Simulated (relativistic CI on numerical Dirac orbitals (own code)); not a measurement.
Radial Dirac CI calculation of Xe²⁷⁺.

Command:

```sh
python run_levels.py task.json out
```

Input:

```
atom Xe  Z=54  charge=27  electrons=27
nucleus A=132  rms_radius_fm=4.7859
hamiltonian dirac-coulomb  breit=on  qed=on  c_scale=1
orbitals kli  potential=per-configuration
slater_scale 1
correlation none
mixing on
grid step=0.0125 r_max=4.2
scf mixing=0.1 start=green max_iterations=150 tolerance=2e-08 node_fill=0.05
configurations
  [Ar] 3d9
  [Ne] 3s2 3p5 3d10
  [Ne] 3s 3p6 3d10
end
```

Output:

```
SCF 1: [Ar] 3d9
 iter      energy (Ha)   residual   last orbital (Ha)
    1     -6959.932142   5.65e+00    -99.85136
    2     -6981.389772   5.04e+00    -94.45414
    3     -7062.361679   3.83e-01    -57.48344
    4     -7063.224750   2.38e-01    -59.97992
    5     -7063.257089   1.08e-02    -58.04337
    6     -7063.257413   9.17e-03    -58.06174
    7     -7063.257476   5.55e-05    -57.99667
    8     -7063.257466   1.50e-04    -57.99614
    9     -7063.257474   3.41e-06    -57.99703
   10     -7063.257474   1.53e-06    -57.99702
   11     -7063.257474   9.06e-09    -57.99701
SCF 2: [Ne] 3s2 3p5 3d10
 iter      energy (Ha)   residual   last orbital (Ha)
    1     -6947.341269   5.68e+00    -99.85136
    2     -6969.322618   5.07e+00    -94.41003
    3     -7052.143201   3.97e-01    -57.25032
    4     -7053.096933   2.41e-01    -59.78599
    5     -7053.129750   1.59e-02    -57.83872
    6     -7053.130440   9.72e-03    -57.83751
    7     -7053.130503   2.30e-04    -57.77050
    8     -7053.130469   2.99e-04    -57.76804
    9     -7053.130488   6.78e-06    -57.76960
   10     -7053.130488   1.66e-06    -57.76957
   11     -7053.130488   1.57e-08    -57.76956
SCF 3: [Ne] 3s 3p6 3d10
 iter      energy (Ha)   residual   last orbital (Ha)
    1     -6939.079389   5.70e+00    -99.85136
    2     -6961.385278   5.08e+00    -94.40232
    3     -7045.219158   4.05e-01    -57.24740
    4     -7046.222009   2.50e-01    -59.86336
    5     -7046.258817   1.54e-02    -57.85299
    6     -7046.259331   9.94e-03    -57.85403
    7     -7046.259318   1.03e-04    -57.78479
    8     -7046.259296   1.66e-04    -57.78362
    9     -7046.259310   6.02e-06    -57.78456
   10     -7046.259310   1.60e-06    -57.78453
   11     -7046.259310   1.54e-08    -57.78452
orbital energies (Ha): 2s -232.5971  2p1/2 -220.8812  2p3/2 -208.9142  3s -73.9959  3p1/2 -69.1865  3p3/2 -66.7692  3d3/2 -58.5237  3d5/2 -57.9970
configuration averages (Ha): Dirac-Coulomb, Breit, QED
  3s2 3p6 3d9                  -7063.257474    5.584553    3.828998
  3s2 3p5 3d10                 -7053.130488    5.545122    3.825673
  3s 3p6 3d10                  -7046.259310    5.559511    3.784280
levels: no., configuration, term, J, E (cm-1), weight
   1 3s2 3p6 3d9            2D   5/2              0.0  1.00
   2 3s2 3p6 3d9            2D   3/2         109080.5  1.00
   3 3s2 3p5 3d10           2P*  3/2        2081640.1  1.00
   4 3s2 3p5 3d10           2P*  1/2        2607286.7  1.00
   5 3s 3p6 3d10            2S   1/2        3758971.9  1.00
lowest total energy -7054.042727 Ha
end: converged
```

Against the reference input this run has: SCF mixing 0.1. The reference run ends at -7054.042727 Ha with Breit and QED terms. The change (SCF mixing 0.1) leaves the energy and the levels as they were.
